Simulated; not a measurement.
Consider the formal exchange of groups at the Se–Sn bond: `C[O][Sn]([Cl])([Cl])[SeH]` + `C#C` → `C#C[SeH]` + `C[O][SnH]([Cl])[Cl]`.

Computed with an electronic-structure code on PBE0-D4/def2-TZVP structures; ΔE is electronic, products minus reactants. CCSD(T)/CBS is the MP2 limit (def2-TZVPP, def2-QZVPP) plus CCSD(T) − MP2 in def2-TZVPP, frozen cores. This one scheme is used for every species. Functionals use def2-TZVPP. B3LYP here is the variant with VWN-RPA as its local correlation; programs differ in this. Elements past krypton have def2 core potentials. For Se, Sn outer-core shells are correlated without core-valence functions, which leaves a few kJ/mol of doubt a bond. Scalar relativity is left out up to krypton. Each species was taken in one conformer, which may not be the lowest.

| level | ΔE (kJ/mol) | difference from CCSD(T)/CBS |
| --- | --- | --- |
| PBE-D4 | 112.9 | -13.3 |
| B3LYP-D4 | 119.6 | -6.6 |
| ωB97M-V | 117.2 | -9.0 |
| B2PLYP | 115.9 | -10.3 |
| SCS-MP2/def2-TZVPP | 113.8 | -12.4 |
| CCSD/def2-TZVPP | 114.0 | -12.2 |
| SCS-MP2/def2-QZVPP | 120.1 | -6.1 |
| HF/CBS(def2) | 119.1 | -7.1 |
| MP2/CBS(def2) | 129.7 | 3.5 |
| CCSD/CBS(def2) | 125.9 | -0.3 |
| CCSD(T)/CBS | 126.2 | 0 |

Largest T1 diagnostic among the species: 0.013.

The D4 term adds +6.2 kJ/mol with B3LYP and +3.8 kJ/mol with PBE0; it sums over pairs of atoms, weighted by their polarisabilities, and B3LYP, whose exchange is more repulsive, gets the larger term.

CCSD(T)/CBS has its own doubt, a few kJ/mol and more with outer-core shells, so smaller differences from it don't rank the levels.

Wall times of runs on species here (4 to 10 atoms): PBE-D4/def2-TZVPP single point (4 runs), 0.4 to 4.4 s each on 2 to 4 threads, plus one NVIDIA H100 GPU for one of the runs; PBE0-D4/def2-TZVP vibrational analysis (3 runs), 6 s to 3.1 min each on 2 to 4 threads. They ran on various AMD EPYC and Arm Neoverse processors (where recorded). Some hosts and some GPUs were shared with other jobs. The program was a development build.
